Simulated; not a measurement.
Dispersion coefficients C6 (hartree bohr^6) between ground-configuration atoms and ions, from the Casimir-Polder integral (3/pi) of alpha_A(iw) alpha_B(iw). Calculated with a radial shooting solver on a logarithmic mesh with Libxc functionals: scalar-relativistic Kohn-Sham, exchange-only LDA, spin-polarised, spherical densities, finite nucleus; open shells are filled with parallel spins first; Fermi nuclear charge, rms radius of each element as measured or else 0.836 A^(1/3) + 0.57 fm. Response by self-consistent Sternheimer equations with the Hartree and adiabatic exchange-only LDA kernel, the relativistic mass of each level held fixed and spin-orbit coupling left out. For heavy and open-shell atoms this level of theory can miss by tens of per cent.

| C6 | Ni | Cu+ | Zn2+ | Ga3+ | Ge4+ | As5+ | Se6+ | Br7+ | Kr8+ |
|---|---|---|---|---|---|---|---|---|---|
| Ni | 384.7 |  |  |  |  |  |  |  |  |
| Cu+ | 99.78 | 30.72 |  |  |  |  |  |  |  |
| Zn2+ | 44.64 | 15.57 | 8.552 |  |  |  |  |  |  |
| Ga3+ | 24.48 | 9.244 | 5.345 | 3.466 |  |  |  |  |  |
| Ge4+ | 15.18 | 6.045 | 3.620 | 2.411 | 1.713 |  |  |  |  |
| As5+ | 10.20 | 4.219 | 2.591 | 1.761 | 1.272 | 0.9568 |  |  |  |
| Se6+ | 7.255 | 3.084 | 1.931 | 1.333 | 0.9753 | 0.7420 | 0.5807 |  |  |
| Br7+ | 5.376 | 2.334 | 1.483 | 1.037 | 0.7668 | 0.5887 | 0.4645 | 0.3741 |  |
| Kr8+ | 4.110 | 1.814 | 1.167 | 0.8241 | 0.6149 | 0.4758 | 0.3779 | 0.3062 | 0.2521 |

Static polarisabilities (bohr^3): Ni ([Ar] 3d8 4s2) 47.86, Cu+ ([Ar] 3d10) 8.906, Zn2+ ([Ar] 3d10) 3.143, Ga3+ ([Ar] 3d10) 1.536, Ge4+ ([Ar] 3d10) 0.8906, As5+ ([Ar] 3d10) 0.5729, Se6+ ([Ar] 3d10) 0.3950, Br7+ ([Ar] 3d10) 0.2860, Kr8+ ([Ar] 3d10) 0.2148. The combination rule 2 Ca Cb / ((alpha_b/alpha_a) Ca + (alpha_a/alpha_b) Cb) gives 5.260 for Zn2+-Ga3+, against 5.345 from the integral.

Run times: 9 timed runs behind this took 0.53 to 0.7 s of wall time each (median 0.54 s), on one thread (processor not recorded).
